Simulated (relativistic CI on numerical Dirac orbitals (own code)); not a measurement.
## Electric-dipole lines of Pa XXV

Method of calculation: Dirac-Coulomb-Breit CI, orbitals from a KLI potential per configuration, QED by a radiative potential, unscaled Slater integrals (own radial code, finite nucleus).

Configuration list (outside the closed core [Kr] 4d10): 4f14 5s2 5p5, 4f14 5s 5p6, 4f14 5s2 5p4 5d, 4f14 5s 5p5 5d, 4f14 5s2 5p4 5f, 4f13 5s2 5p6, 4f14 5s 5p5 5f, 4f14 5s2 5p4 5g, 4f14 5p6 5d, 4f14 5s2 5p4 6s, 4f14 5s 5p4 5d2, 4f14 5s 5p5 5g, 4f14 5s2 5p3 5d 5f, 4f14 5p5 5d2, 4f14 5p4 5d3, 4f14 5p4 5d2 5f, 4f13 5p6 5d2. Double excitations out of closed p, d and f shells are left out; levels of such configurations are missing from the list, as are those of other unlisted configurations, and high levels can miss mixing partners. These lack a partner that the ground configuration has and come out too high: 4f14 5s2 5p4 5g, 4f14 5s2 5p4 6s.

```
λ vac (Å)                        Lower                          Upper   A (s⁻¹)  log gf  S velocity/length
   52.040     4f14 5s2 5p5 2P°_3/2 [1]    4f14 5s2 5p4 6s 2P_3/2 [49]  1.23e+12    0.30               0.90
   73.198     4f14 5s2 5p5 2P°_3/2 [1]    4f14 5s2 5p4 5d 2D_5/2 [26]  2.69e+11    0.11               0.79
   73.802     4f14 5s2 5p5 2P°_3/2 [1]    4f14 5s2 5p4 5d 2P_3/2 [25]  1.40e+12    0.66               0.76
   73.918     4f14 5s2 5p5 2P°_3/2 [1]    4f14 5s2 5p4 5d 2D_5/2 [23]  1.37e+12    0.83               0.82
   73.926     4f14 5s2 5p5 2P°_3/2 [1]    4f14 5s2 5p4 5d 2S_1/2 [22]  1.95e+12    0.51               0.82
   74.401     4f14 5s2 5p5 2P°_1/2 [2]    4f14 5s2 5p4 5d 2D_3/2 [38]  1.30e+12    0.63               0.81
   84.021   4f14 5s2 5p4 5d 4D_3/2 [3]    4f14 5s 5p5 5d 2D°_3/2 [55]  5.24e+11    0.35               0.99
   85.545   4f14 5s2 5p4 5d 4D_3/2 [3]    4f14 5s 5p5 5d 2D°_5/2 [50]  2.53e+11    0.22               1.01
   86.354   4f14 5s2 5p4 5d 4D_5/2 [4]    4f14 5s 5p5 5d 2D°_5/2 [50]  2.75e+11    0.27               1.03
   86.923   4f14 5s2 5p4 5d 4F_9/2 [9]    4f14 5s 5p5 5d 2F°_7/2 [60]  3.18e+11    0.46               1.11
   88.137   4f14 5s2 5p4 5d 2D_3/2 [7]   4f14 5s2 5p4 5f 2F°_5/2 [56]  6.09e+11    0.63               1.09
   88.379   4f14 5s2 5p4 5d 4D_5/2 [4]    4f14 5s 5p5 5d 4D°_7/2 [46]  3.58e+11    0.53               1.08
   89.439   4f14 5s2 5p4 5d 4F_7/2 [6]    4f14 5s 5p5 5d 4D°_7/2 [46]  2.86e+11    0.44               1.10
   89.441   4f14 5s2 5p4 5d 2F_7/2 [8]    4f14 5s 5p5 5d 2F°_7/2 [58]  3.25e+11    0.49               1.06
   90.186  4f14 5s2 5p4 5d 2G_7/2 [18]   4f14 5s2 5p4 5f 2H°_9/2 [72]  5.34e+11    0.81               1.13
   90.396   4f14 5s2 5p4 5d 4F_7/2 [6]   4f14 5s2 5p4 5f 2G°_9/2 [42]  5.00e+11    0.79               1.14
   90.720  4f14 5s2 5p4 5d 2D_5/2 [11]    4f14 5s 5p5 5d 2D°_5/2 [61]  4.79e+11    0.55               1.16
   91.978  4f14 5s2 5p4 5d 2D_5/2 [11]    4f14 5s 5p5 5d 2F°_7/2 [60]  3.73e+11    0.58               1.10
   92.239   4f14 5s2 5p4 5d 2F_7/2 [8]    4f14 5s 5p5 5d 4F°_9/2 [51]  4.73e+11    0.78               1.05
   92.781   4f14 5s2 5p4 5d 4F_9/2 [9]    4f14 5s 5p5 5d 4F°_9/2 [51]  3.15e+11    0.61               1.14
   95.215  4f14 5s2 5p4 5d 4D_7/2 [19]   4f14 5s2 5p4 5f 4G°_9/2 [70]  5.63e+11    0.88               1.07
   95.376  4f14 5s2 5p4 5d 2D_5/2 [11]    4f14 5s 5p5 5d 2F°_7/2 [58]  2.58e+11    0.45               1.10
   96.120  4f14 5s2 5p4 5d 2G_9/2 [24]  4f14 5s2 5p4 5f 2H°_11/2 [75]  5.31e+11    0.95               1.14
   96.151   4f14 5s2 5p4 5d 4F_9/2 [9]  4f14 5s2 5p4 5f 4G°_11/2 [44]  5.41e+11    0.95               1.13
   96.182  4f14 5s2 5p4 5d 2F_7/2 [27]   4f14 5s2 5p4 5f 2G°_9/2 [82]  4.67e+11    0.81               1.13
   96.307     4f14 5s2 5p5 2P°_3/2 [1]        4f14 5s 5p6 2S_1/2 [14]  4.24e+11    0.07               1.04
   99.250     4f14 5s2 5p5 2P°_1/2 [2]    4f14 5s2 5p4 5d 2P_1/2 [29]  1.13e+12    0.52               0.70
   102.59     4f14 5s2 5p5 2P°_1/2 [2]    4f14 5s2 5p4 5d 2D_3/2 [28]  6.32e+11    0.60               0.75
   104.13     4f14 5s2 5p5 2P°_3/2 [1]    4f14 5s2 5p4 5d 2D_5/2 [13]  5.14e+11    0.70               0.77
   106.18     4f14 5s2 5p5 2P°_3/2 [1]    4f14 5s2 5p4 5d 2D_3/2 [12]  3.77e+11    0.41               0.67
```

Terms are leading LS components. Brackets give the number of a level in order of energy, since labels repeat. The list gives strong lines, with weight on those to low levels, among the lowest 200 of 2275 levels, so that lines to higher ones, which can be the strongest, are missing. Levels whose partners in the same complex of configurations lie outside the list can be far off, and so can their lines. Rates are taken at the computed energies, electric ones in the length gauge. A velocity-to-length ratio far from 1 marks an uncertain rate.

At this charge energies of transitions that change n are usually good to better than 1 %, and those within a shell (Δn = 0) to a few per cent.

LS names give the leading component of a level, which can be under half, so a name can repeat, a term be missing and a line seem to break the LS rules.

The calculation behind this needed 1.7 s (wall time) on one thread of Intel Xeon 6975P-C (Granite Rapids). The host was shared with other jobs, which can slow a run.
